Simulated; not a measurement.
Lr I, configuration [Rn] 5f14 7s2 7p1 (the NIST ground configuration).

All-electron calculation, Dirac Kohn-Sham, PBE, spin-unpolarised, spherical densities, point nucleus; open shells fill j = l - 1/2 first. Program: a radial shooting solver on a logarithmic mesh with Libxc functionals.

Energy parts (hartree):
total: -37785.5006
kinetic: 50254.5307
electron-nucleus: -101273.3289
Hartree: 13828.6809
exchange-correlation: -595.3832

Orbitals (lengths in bohr, moments of r in powers of bohr; <r^-3> diverges for s and p1/2):
orbital  occ.  eigenvalue (hartree)  <r^-3>
1s1/2       2             -5653.868       -
2s1/2       2             -1104.481       -
2p1/2       2             -1067.753       -
2p3/2       4             -816.1555   53700
3s1/2       2             -288.3759       -
3p1/2       2             -271.8862       -
3p3/2       4             -212.2073   14010
3d3/2       4             -187.7172    2522
3d5/2       6             -176.5666    1800
4s1/2       2             -78.11933       -
4p1/2       2             -70.49165       -
4p3/2       4             -54.07630    3935
4d3/2       4             -42.48175   681.0
4d5/2       6             -39.63074   470.7
4f5/2       6             -24.35389   123.8
4f7/2       8             -23.54813   113.9
5s1/2       2             -18.31605       -
5p1/2       2             -15.12951       -
5p3/2       4             -10.77105    1036
5d3/2       4              -6.22191   155.5
5d5/2       6              -5.58623   105.0
5f5/2       6              -0.54293   15.79
5f7/2       8              -0.44552   13.99
6s1/2       2              -2.66084       -
6p1/2       2              -1.69506       -
6p3/2       4              -1.01504   146.8
7s1/2       2              -0.22422       -
7p1/2       1              -0.08754       -
7p3/2       0              -0.05014   7.942

The highest occupied level is 7p1/2 at -2.382 eV. Summed over all electrons, <r^2> = 96.46 bohr^2, which gives a Langevin (diamagnetic) susceptibility term of -76.4 x 10^-6 cm^3/mol.

The run behind this took 0.28 s (wall time) on one thread (processor not recorded).
